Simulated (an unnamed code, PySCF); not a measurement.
This PySCF input computes a CCSD(T)/cc-pVDZ energy:

```python
from pyscf import gto, scf, mp, cc as ccmod

mol = gto.M(
    atom='''
    N    -0.02699966    0.15274597   -1.17841921
    N     0.06098592   -0.33245251   -0.09505232
    O    -0.02973799    0.15724322    1.11428760
    ''',
    basis='cc-pvdz',
    charge=-1,
    spin=1,
    verbose=4,
)

mf = scf.UHF(mol)
mf.conv_tol = 1e-10
mf.max_cycle = 100
mf.kernel()
mo, _, stable, _ = mf.stability(return_status=True)
if not stable:
    mf.kernel(mf.make_rdm1(mo, mf.mo_occ))
mp2 = mp.MP2(mf, frozen=3).run()
cc = ccmod.CCSD(mf, frozen=3)
cc.max_cycle = 100
cc.kernel()
et = cc.ccsd_t()
print(f'E(CCSD(T)) = {cc.e_tot + et:.9f}')
```

**Question.** Write the same calculation for the unnamed code and say what it gives.

**Answer.** 
Unnamed-code input:
```yaml
crystal:
  periodic: [false, false, false]
  atoms:
    - {symbol: N, position_ang: [-0.02699966, 0.15274597, -1.17841921]}
    - {symbol: N, position_ang: [0.06098592, -0.33245251, -0.09505232]}
    - {symbol: O, position_ang: [-0.02973799, 0.15724322, 1.11428760]}
basis:
  gaussian:
    orbitals: cc-pVDZ
total_charge: -1
magnetization: {spin_polarized: true, initial_magnetization: 1}
correlation: {method: ccsd_t, electrons: outside_noble_gas}
```
It gives -184.17608 Eh, and PySCF -184.17609 Eh, a difference of 0.00 mEh, from the treatment of integrals.
